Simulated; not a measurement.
All-electron atom: U III in [Rn] 5f2 7p2 (not the ground configuration).

All-electron calculation, Dirac Kohn-Sham, PBE, spin-unpolarised, spherical densities, finite nucleus; open shells fill j = l - 1/2 first; Fermi nuclear charge, rms radius 5.8571 fm. Program: a radial shooting solver on a logarithmic mesh with Libxc functionals.

Energy parts (eV):
| part | energy |
|---|---|
| total | -763654.24 |
| kinetic | 933773.02 |
| electron-nucleus | -1967340.25 |
| Hartree | 282907.88 |
| exchange-correlation | -12994.89 |

Orbitals (lengths in bohr, moments of r in powers of bohr; <r^-3> diverges for s and p1/2; r(90%) holds 90 % of the orbital's charge):
| orbital | occ. | eigenvalue (eV) | <r^-3> | <r^2> | r(90%) | small-component weight |
|---|---|---|---|---|---|---|
| 1s1/2 | 2 | -115668.0 | - | 0.0002621 | 0.0253 | 1.27e-01 |
| 2s1/2 | 2 | -21622.90 | - | 0.003861 | 0.0895 | 3.00e-02 |
| 2p1/2 | 2 | -20873.67 | - | 0.002657 | 0.0775 | 3.02e-02 |
| 2p3/2 | 4 | -17047.07 | 35330 | 0.003822 | 0.0910 | 2.55e-02 |
| 3s1/2 | 2 | -5475.716 | - | 0.02497 | 0.217 | 1.03e-02 |
| 3p1/2 | 2 | -5129.944 | - | 0.02241 | 0.209 | 1.03e-02 |
| 3p3/2 | 4 | -4248.346 | 8763 | 0.02853 | 0.235 | 8.89e-03 |
| 3d3/2 | 4 | -3692.291 | 1559 | 0.02141 | 0.210 | 8.79e-03 |
| 3d5/2 | 6 | -3513.359 | 1200 | 0.02304 | 0.217 | 8.44e-03 |
| 4s1/2 | 2 | -1412.185 | - | 0.1158 | 0.459 | 3.73e-03 |
| 4p1/2 | 2 | -1255.403 | - | 0.1155 | 0.462 | 3.64e-03 |
| 4p3/2 | 4 | -1025.568 | 2311 | 0.1430 | 0.513 | 3.11e-03 |
| 4d3/2 | 4 | -773.6061 | 385.5 | 0.1425 | 0.521 | 2.90e-03 |
| 4d5/2 | 6 | -731.3166 | 288.7 | 0.1513 | 0.536 | 2.77e-03 |
| 4f5/2 | 6 | -400.3094 | 71.17 | 0.1452 | 0.546 | 2.43e-03 |
| 4f7/2 | 8 | -389.2923 | 66.61 | 0.1496 | 0.554 | 2.38e-03 |
| 5s1/2 | 2 | -331.2690 | - | 0.4986 | 0.943 | 1.20e-03 |
| 5p1/2 | 2 | -270.2589 | - | 0.5416 | 0.988 | 1.11e-03 |
| 5p3/2 | 4 | -215.8513 | 545.2 | 0.6706 | 1.10 | 9.26e-04 |
| 5d3/2 | 4 | -125.9635 | 75.24 | 0.8502 | 1.26 | 7.36e-04 |
| 5d5/2 | 6 | -117.8520 | 55.62 | 0.9053 | 1.30 | 6.97e-04 |
| 6s1/2 | 2 | -68.5636 | - | 2.346 | 2.05 | 3.03e-04 |
| 6p1/2 | 2 | -50.3695 | - | 2.876 | 2.29 | 2.48e-04 |
| 6p3/2 | 4 | -40.6841 | 94.82 | 3.656 | 2.58 | 1.97e-04 |
| 5f5/2 | 2 | -24.8742 | 6.481 | 2.148 | 2.11 | 3.30e-04 |
| 5f7/2 | 0 | -23.9219 | 5.947 | 2.245 | 2.16 | 3.17e-04 |
| 7p1/2 | 2 | -13.8035 | - | 16.32 | 5.41 | 4.73e-05 |
| 7p3/2 | 0 | -12.2074 | 16.30 | 19.73 | 5.93 | 4.03e-05 |

The highest occupied level is 7p1/2 at -13.803 eV. The configuration is held as typed, so some empty levels lie below it. The electron density at the nucleus is 6.135e+06 e/bohr^3.

Run time: the run behind this took 0.26 s on one thread (processor not recorded).
